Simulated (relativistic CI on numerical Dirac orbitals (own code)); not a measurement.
Computed by Dirac-Coulomb-Breit CI, separate exchange-only KLI orbitals for each configuration, model QED (radiative potential, 1s self-energy scaled to tabulated hydrogen-like ionisation energies), unscaled Slater integrals (own radial code, finite nucleus).

The strongest absorption lines from the ground level of an ion, among the configurations computed and to levels below about 1350 eV (vacuum wavelength in nm, gf): 1.8612 (0.19), 2.6693 (1.4), 3.3607 (3.5), 5.9809 (3.3), 8.1293 (0.053).

Q: Which ion is it?
A. Hs⁴⁰⁺
B. Fl⁴⁶⁺
C. Hs⁴²⁺
D. Hs³⁸⁺

A: A. Hs⁴⁰⁺ has 68 electrons and the ground level 5s²5p⁶ ¹S0; the strongest line goes to 5s²5p⁵5d ³D°1. The pattern of lines fixes the number of electrons, and along that sequence the line energies rise steadily with the charge (about as its square where n changes within one kind of shell, about linearly where n is kept but much faster in heavy ions where fine structure, which grows about as Z⁴, sets the gap, and irregularly where shells cross), which fixes Z. Configurations outside the model, such as inner-shell arrays, can give stronger lines. At this charge energies of transitions that change n are usually good to better than 1 %, and those within a shell (Δn = 0) to a few per cent.

LS names give the leading component of a level, which can be under half, so a name can repeat, a term be missing and a line seem to break the LS rules.

Time and hardware: the calculation behind this needed 2.3 s of wall time on one thread of Arm Neoverse N1. The host was shared with other jobs, which can slow a run.
